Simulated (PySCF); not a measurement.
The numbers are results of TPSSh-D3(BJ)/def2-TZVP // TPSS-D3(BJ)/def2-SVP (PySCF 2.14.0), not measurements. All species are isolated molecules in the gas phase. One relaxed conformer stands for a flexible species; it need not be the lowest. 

Reference species: [Ti(NH2)3(CH3)] (neutral, multiplicity 1).

| Quantity | Result |
|---|---|
| charge on the central atom (Mulliken) | 1.47 e |
| HOMO | -6.18 eV |
| HOMO–LUMO gap | 4.81 eV |

Changed species: [Ti(NH2)4] (0 of 4 NH2 replaced by CH3; the reference has 1 of 4 NH2 replaced by CH3).

Q: What does the change do to the charge on the central atom (Mulliken), HOMO and HOMO–LUMO gap?

A: the charge on the central atom (Mulliken) rises by 0.11 e, to 1.58 e; the HOMO increases by 0.17 eV, to -6.01 eV; the HOMO–LUMO gap falls by 0.05 eV, to 4.76 eV.
